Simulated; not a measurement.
def2 core potentials replace the inner electrons of Sn.

Cartesian coordinates (Å):
```xyz
59

Sn     2.3907    -0.0944    -0.2140
Sn     0.7155     2.7288     0.2037
Sn    -2.5403     2.7610    -0.2760
Sn    -4.1920    -0.0539     0.1393
Sn    -2.5737    -2.8896    -0.2648
Sn     0.6819    -2.8964     0.2160
O      1.6471     1.2432     1.3155
O     -1.0752     2.8288     1.2710
O     -3.3815     1.5174     1.2417
O     -3.3997    -1.6304     1.2479
O     -1.1098    -2.9699     1.2832
O      1.6330    -1.4164     1.3199
Sn     1.0042    -0.0790     2.8722
Sn    -1.9436     1.6421     2.8425
Sn    -1.9635    -1.7665     2.8497
O     -0.9622    -0.0697     2.0418
O     -0.0440     1.5361     3.8534
O     -2.8478    -0.0550     3.8185
O     -0.0612    -1.6792     3.8587
O      1.5332     1.4860    -1.3124
O     -0.7569     2.8275    -1.3484
O     -3.4856     1.2676    -1.3825
O     -3.5020    -1.3900    -1.3772
O     -0.7905    -2.9791    -1.3362
O      1.5181    -1.6693    -1.3053
Sn     0.1113     1.6169    -2.9049
Sn    -2.8537    -0.0683    -2.9496
Sn     0.0922    -1.7868    -2.8987
O     -0.9003    -0.0781    -2.0994
O     -1.7794     1.5086    -3.9541
O     -1.7973    -1.6612    -3.9479
O      1.0680    -0.0920    -3.8324
H      1.5620     4.2079     0.3487
H     -3.3869     4.2378    -0.4304
H     -5.8974    -0.0434     0.2514
H     -3.4359    -4.3578    -0.4141
H      1.5082    -4.3861     0.3674
H      2.4081    -0.0835     3.8635
H     -2.6626     2.8807     3.7889
H     -2.6967    -2.9923     3.8016
H      0.3043     2.1501     4.5277
H     -3.5717    -0.0496     4.4736
H      0.2839    -2.2986     4.5297
H      0.8203     2.8430    -3.8768
H     -4.2711    -0.0622    -3.9185
H      0.7868    -3.0250    -3.8651
H     -2.1686     2.1981    -4.5259
H     -2.1927    -2.3464    -4.5207
H      1.3999    -0.0961    -4.7512
C      4.5824    -0.0269    -0.2327
C      5.0342     1.3609    -0.6782
C      5.0842    -0.4515     1.1456
H      4.8330    -0.7912    -0.9977
H      6.1437     1.3771    -0.7350
H      4.7366     2.1464     0.0461
H      4.6465     1.6398    -1.6771
H      4.7799     0.2639     1.9370
H      4.7396    -1.4633     1.4359
H      6.1952    -0.4704     1.1351
```
Charge +2, spin multiplicity 1.

Q: What HOMO, LUMO and total energy does the program with CAM-B3LYP-D3(BJ)/def2-SVP // PBE-D3(BJ)/def2-SVP give?

A: 
| Quantity | Result |
|---|---|
| HOMO | -13.99 eV |
| LUMO | -6.36 eV |
| total energy | -114378.04 eV |
